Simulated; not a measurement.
Consider the ligand exchange at the Sn–S bond: `FC[S][SnH2][Cl]` + `N=C=O` → `O=C=[N][SnH2][Cl]` + `FCS`.

Calculated with an electronic-structure code (gas phase, PBE0-D4/def2-TZVP geometries, no zero-point term in ΔE). CBS: MP2 limit from def2 TZ/QZ plus the TZ coupled-cluster correction, frozen cores. This one scheme is used for every species. DFT in def2-TZVPP. Elements past krypton have def2 core potentials. For Sn outer-core shells are correlated without core-valence functions, which leaves a few kJ/mol of doubt a bond. Each species was taken in one conformer, which may not be the lowest.

Q: Is it downhill or uphill in electronic energy at CCSD(T)/CBS, and by how much? (An estimate is asked.)

A: Computed: Uphill: ΔE = +0.15 eV.

Q: What do these levels give: r2SCAN-D4, B2PLYP, r2SCAN, HF/def2-TZVPP, CCSD/def2-TZVPP, MP2/CBS(def2)? (Estimate.)

A: the program gave: r2SCAN-D4 0.21, B2PLYP 0.11, r2SCAN 0.20, HF/def2-TZVPP -0.07, CCSD/def2-TZVPP 0.06, MP2/CBS(def2) 0.18 eV.

Largest T1 diagnostic among the species: 0.018.

From PBE to PBE0 (25 % exact exchange), in def2-TZVPP and without D4, ΔE moves by −0.05 eV. The D4 term adds +0.06 eV with B3LYP and +0.03 eV with PBE0; it sums over pairs of atoms, weighted by their polarisabilities, and B3LYP, whose exchange is more repulsive, gets the larger term. In def2-TZVPP, CCSD(T) changes the Hartree–Fock value by +0.16 eV (the triples alone add +0.03 eV) and MP2 changes it by +0.18 eV.

B3LYP here is the variant with VWN-RPA as its local correlation; programs differ in this.

Wall times of runs on species here (4 to 9 atoms): PBE0-D4/def2-TZVPP single point (4 runs), 1 to 7 s each; r2SCAN-D4/def2-TZVPP single point (4 runs), 1.4 to 11 s each; CCSD(T)/def2-TZVPP single point (4 runs), 3.2 s to 8 min each; PBE0-D4/def2-TZVP vibrational analysis (3 runs), 16 to 39 s each. They ran on 2 to 4 threads of Arm Neoverse N1 or Arm Neoverse V1 (where recorded). Some hosts were shared, so the times are rough. The program was a development build.
